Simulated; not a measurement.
Question: Species: Hs. Configuration: [Rn] 5f14 6d5.5 7s2 7p0.5 (fractional occupations, a model configuration). Calculated with a radial shooting solver on a logarithmic mesh with Libxc functionals: scalar-relativistic Kohn-Sham, r2SCAN, spin-unpolarised, spherical densities, finite nucleus; meta-GGA in the generalised Kohn-Sham scheme; Fermi nuclear charge, rms radius 5.97 fm (estimated from 0.836 A^(1/3) + 0.57 fm). Some entries of the table are withheld. Estimate them.

orbital,occ.,eigenvalue (eV),<1/r> (bohr^-1),<r^2> (bohr^2)
1s,2,-174303.3,170.6,0.0001598
2s,2,-34897.84,40.33,0.002333
2p,6,-26885.28,(1),0.002341
3s,2,-9271.878,14.51,0.01509
3p,6,-7116.631,(2),0.01763
3d,10,-5700.049,10.55,0.01499
4s,2,-2598.492,6.350,0.06765
4p,6,-1898.525,5.277,0.08376
4d,10,-1356.435,4.731,0.09044
4f,14,-838.4838,4.375,0.08291
5s,2,(3),2.971,0.2674
5p,6,-418.1435,2.469,0.3529
5d,10,-224.3068,2.101,(4)
6s,2,-108.3712,1.317,1.180
6p,6,-50.2964,1.009,1.881
5f,14,-45.7799,1.630,0.7536
7s,2,-9.0487,0.4659,8.410
6d,5.5,-6.7654,0.6404,4.861
7p,0.5,-1.5001,0.2745,25.56

Answer: 
(1) 2p <1/r> (bohr^-1): 29.85
(2) 3p <1/r> (bohr^-1): 11.66
(3) 5s eigenvalue (eV): -646.5131
(4) 5d <r^2> (bohr^2): 0.4599

Time and hardware: the calculation behind this needed 0.23 s (wall time) on one thread (processor not recorded).
